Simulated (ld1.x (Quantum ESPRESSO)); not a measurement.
uranium TM: all-electron and pseudo phase curves

- Element: U (Z = 92)
- Generator: ld1.x (Quantum ESPRESSO) 7.5
- Type: norm-conserving Troullier–Martins (Kleinman–Bylander form)
- Functional: PBEsol
- Relativity: fully relativistic
- Frozen core: [Xe] 4f14 5d10
- Valence charge: 14
- Reference configuration: 5f3 6s2 6p6 6d1 7s0 7p0 (charge +2)
- Partial waves: 6s (bound): rc 2.45 bohr; 6p (bound): rc 2.35 bohr; 6d (bound): rc 2.85 bohr; 5f (bound): rc 1.50 bohr
- Local potential: all-electron potential smoothed inside 1.50 bohr (lloc = -1)
- Core correction: Bessel-smoothed model core inside 1.55 bohr

Open shells are filled in proportion to 2j + 1 (rel_dist='average').

The phase is arctan(r·u′/u) with u = r·R(r), unwrapped; energies in Ry, scanned from -6 to 5 Ry. A pole is an energy at which the radial function vanishes at the test radius. The pseudo phase is shifted by a multiple of π to meet the all-electron one at the reference energy, and phase errors are pseudo minus all-electron; the curves can meet again beyond the range given. Levels narrower than the energy grid can be missing from the lists of poles.

```tsv
channel	radius (bohr)	reference energy (Ry)	poles, all-electron	poles, pseudo	unbroken range about the reference energy with phases within 0.05 rad	phase error 1 Ry above the reference energy (rad)
s	3.11	-4.46	-4.42, 1.27	-4.42, 0.93	below -1.4	-0.000
p1/2	3.11	-3.16	-3.05, 2.31	-3.05, -0.64, 2.92	below -1.5	-0.007
p3/2	3.11	-2.50	-2.26, 3.22	-2.35, -2.23, 3.40	below -2.4	-3.129
d3/2	3.11	-1.07	-0.27	-0.29, 2.19	below 0.7	-0.009
d5/2	3.11	-1.02	-0.13	-0.16, 1.87	below 0.6	-0.012
f5/2	3.11	-1.23	-1.13, 2.72	-1.13, 2.76	below 4.9	+0.001
f7/2	3.11	-1.16	-1.06, 2.79	-1.06, 2.82	below 5.0	+0.001
```

An occupied level of the Bessel-basis test differs from the generator's by 0.09 Ry, so cutoffs were not judged. Note: ghost state, extra bound levels that the all-electron valence spectrum of the same l lacks: s at -114.2 eV (other channels not judged).

Phases in the p3/2 channel:

```csv
E (Ry),all-electron,pseudo
-6.00,1.414,1.414
-5.48,1.402,1.402
-4.96,1.387,1.387
-4.44,1.367,1.366
-3.92,1.335,1.334
-3.40,1.270,1.267
-2.88,0.968,0.954
-2.36,-1.499,-1.525
-1.84,-1.711,-4.841
-1.32,-1.805,-4.933
-0.80,-1.917,-5.034
-0.28,-2.143,-5.223
0.24,-2.901,-5.796
0.76,-4.067,-7.039
1.28,-4.431,-7.518
1.80,-4.566,-7.680
2.32,-4.638,-7.761
2.84,-4.685,-7.813
3.36,-4.722,-7.851
3.88,-4.755,-7.885
4.40,-4.788,-7.918
4.92,-4.827,-7.955
```

The phases are scanned on a grid, which can step over a narrow ghost, so a range of agreement may be shorter than given.

Run time: the calculation behind this took 6.2 s of wall time on one thread (processor not recorded).
